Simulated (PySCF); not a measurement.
Isomers of C9H7N. The calculation used PySCF 2.14.0, density-fitted response routines, TDDFT CAM-B3LYP/def2-SVPD, vertical, gas phase, core orbitals frozen in the response. Geometries: PBE0-D3(BJ)/def2-SVP; one conformer of each isolated species. Triplets are in the Tamm–Dancoff approximation.

A. `C#CC#CCn1cccc1`
B. `C1=CC=C2N=CC=CC2=C1`
C. `N#Cc1ccc2c(c1)CC2`
D. `N#C/C=C/c1ccccc1`

Lowest singlet levels (six at most, fewer where fewer were computed) with oscillator strengths:

1. 4.56 eV (f 0.002); 4.66 eV (f 0.028); 4.73 eV (f 0.055); 5.62 eV (f 0.000); 6.09 eV (f 0.966); 6.28 eV (f 0.082); T1 3.17 eV
2. 5.11 eV (f 0.041); 5.56 eV (f 0.187); 6.52 eV (f 0.466); 6.67 eV (f 0.000); 6.71 eV (f 0.618); 6.99 eV (f 0.001); T1 3.70 eV
3. 4.63 eV (f 0.655); 4.91 eV (f 0.012); 6.10 eV (f 0.277); 6.17 eV (f 0.000); 6.35 eV (f 0.175); 6.60 eV (f 0.001); T1 2.83 eV
4. 4.60 eV (f 0.000); 4.86 eV (f 0.001); 4.92 eV (f 0.000); 5.44 eV (f 0.007); 5.76 eV (f 0.023); 6.12 eV (f 0.115)

**Question.** Match each spectrum to its molecule.

**Answer.** 1 = B, 2 = C, 3 = D, 4 = A.
- A: S1 at 4.60 eV, HOMO-2→LUMO (81%), HOMO-3→LUMO+1 (8%); Löwdin shares by element: HOMO carbon 83% or more (atoms not listed hold the other 17%); LUMO carbon 77% or more (atoms not listed hold the other 23%); HOMO -7.52 and LUMO 0.11 eV; point group Cs, 2 of its 6 listed states under f = 0.0005.
- B: S1 at 4.56 eV, HOMO-2→LUMO (92%); Löwdin shares by element: HOMO carbon 58% or more (atoms not listed hold the other 42%); LUMO carbon 37% or more, nitrogen 13% (atoms not listed hold the other 50%); HOMO -7.98 and LUMO -0.62 eV; point group Cs, 1 of its 6 listed states under f = 0.0005.
- C: S1 at 5.11 eV, HOMO→LUMO (31%), HOMO-1→LUMO (31%), HOMO→LUMO+1 (28%); Löwdin shares by element: HOMO carbon 60% or more (atoms not listed hold the other 40%); LUMO carbon 47% or more, nitrogen 11% (atoms not listed hold the other 43%); HOMO -8.60 and LUMO -0.41 eV; point group Cs, 1 of its 6 listed states under f = 0.0005.
- D: S1 at 4.63 eV, HOMO→LUMO (95%); Löwdin shares by element: HOMO carbon 55% or more (atoms not listed hold the other 45%); LUMO carbon 55% or more (atoms not listed hold the other 45%); HOMO -8.30 and LUMO -1.26 eV; point group Cs, 1 of its 6 listed states under f = 0.0005.
A and B have S1 within 0.05 eV of each other; their strongest listed levels stand at 6.12 eV (f 0.115) and 6.09 eV (f 0.966).
A and D have S1 within 0.04 eV of each other; their strongest listed levels stand at 6.12 eV (f 0.115) and 4.63 eV (f 0.655).
B and D have S1 within 0.08 eV of each other; their strongest listed levels stand at 6.09 eV (f 0.966) and 4.63 eV (f 0.655).

Time and hardware: 4 timed runs behind this (TDDFT CAM-B3LYP/def2-SVPD; inputs of 17 atoms) took 55 s to 6.7 min of wall time each, on one thread (processor not recorded).
